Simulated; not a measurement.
Values are calculated unless marked as measured or tabulated.
Task: Species: Db2+. Configuration: [Rn] 5f14 6d2 7f1 (not the ground configuration). Level of theory: Dirac Kohn-Sham, PBEsol, spin-unpolarised, spherical densities, finite nucleus; open shells are shared between the two j in proportion to 2j + 1; Fermi nuclear charge, rms radius 5.96 fm (estimated from 0.836 A^(1/3) + 0.57 fm) (a radial shooting solver on a logarithmic mesh with Libxc functionals). Some entries of the table are withheld. Estimate them.

orbital,occ.,eigenvalue (eV),<r^2> (bohr^2),r(max) (bohr)
1s1/2,2,-161049.8,0.0001760,0.006221
2s1/2,2,-31750.10,0.002529,0.03912
2p1/2,2,-30832.47,0.001674,0.02654
2p3/2,4,-23264.89,0.002825,0.03735
3s1/2,2,-8358.395,0.01653,0.1116
3p1/2,2,-7920.762,0.01458,0.1021
3p3/2,4,-6118.400,0.02056,0.1233
3d3/2,4,-5431.158,0.01516,0.09369
3d5/2,6,-5099.306,0.01671,0.09903
4s1/2,2,-2307.674,0.07482,0.2471
4p1/2,2,-2099.116,0.07320,(1)
4p3/2,4,-1599.186,0.09808,(2)
4d3/2,4,-1271.849,0.09435,0.2672
4d5/2,6,-1185.965,0.1017,0.2777
4f5/2,6,-754.7127,0.08962,0.2295
4f7/2,8,-730.1835,0.09292,0.2339
5s1/2,2,-570.6337,0.2982,0.4975
5p1/2,2,-481.3010,0.3138,0.5049
5p3/2,4,-345.8778,0.4206,0.5815
5d3/2,4,-215.4257,0.4943,0.6089
5d5/2,6,-195.6984,0.5362,0.6320
6s1/2,2,-106.7210,1.381,1.025
6p1/2,2,-78.2513,1.658,1.095
6p3/2,4,-55.2449,2.418,1.306
5f5/2,6,-48.4535,0.9336,0.7160
5f7/2,8,-45.1071,0.9908,0.7311
6d3/2,0.8,-24.8559,4.616,1.676
6d5/2,1.2,-23.2045,5.123,1.768
7f5/2,0.428571,-4.4643,103.7,(3)
7f7/2,0.571429,-4.4408,104.5,(4)

Result: 
(1) 4p1/2 r(max) (bohr): 0.2417
(2) 4p3/2 r(max) (bohr): 0.2810
(3) 7f5/2 r(max) (bohr): 10.12
(4) 7f7/2 r(max) (bohr): 10.18

The calculation behind this took 0.25 s on one thread (processor not recorded).
